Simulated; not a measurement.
Consider the cleavage of the Si–Si bond: `[SiH3][SiH2][InH2]` + `C=C[Si](N)(O)F` → `C=C[Si](N)(F)O[SiH3]` + `[SiH3][InH2]`.

Gas-phase electronic energies from the program, PBE0-D4/def2-TZVP geometries. CCSD(T)/CBS is the MP2 limit (def2-TZVPP, def2-QZVPP) plus CCSD(T) − MP2 in def2-TZVPP, frozen cores. DFT in def2-TZVPP. B3LYP here is the variant with VWN-RPA as its local correlation; programs differ in this. Elements past krypton have def2 core potentials. For In outer-core shells are correlated without core-valence functions, which leaves a few kJ/mol of doubt a bond. One conformer a species, not always the lowest.

CCSD(T)/CBS gives -90.3 kJ/mol.

Another level gave -72.6 kJ/mol. Which?
A. B3LYP-D4/def2-TZVPP
B. HF/def2-TZVPP
C. r2SCAN-D4/def2-TZVPP
D. PBE0/def2-TZVPP

D. PBE0 -72.6, HF/def2-TZVPP -121.9, B3LYP-D4 -94.2, r2SCAN-D4 -83.3 kJ/mol.

Largest T1 diagnostic among the species: 0.014.

From PBE to PBE0 (25 % exact exchange), in def2-TZVPP and without D4, ΔE moves by −9.0 kJ/mol. In def2-TZVPP, CCSD(T) changes the Hartree–Fock value by +31.5 kJ/mol (the triples alone add +4.7 kJ/mol) and MP2 changes it by +26.9 kJ/mol.

CCSD(T)/CBS has its own doubt, a few kJ/mol and more with outer-core shells, so smaller differences from it don't rank the levels.

Wall-clock times of runs on species here (7 to 15 atoms): PBE0-D4/def2-TZVPP single point (4 runs), 1.1 to 4.4 s each on 2 to 4 threads, plus one NVIDIA H100 GPU for one of the runs; PBE0-D4/def2-TZVP vibrational analysis (3 runs), 37 s to 3.8 min each on 2 to 4 threads. They ran on AMD EPYC 7R13 or Arm Neoverse V2 (where recorded). Some hosts and some GPUs were shared with other jobs. The program was a development build.
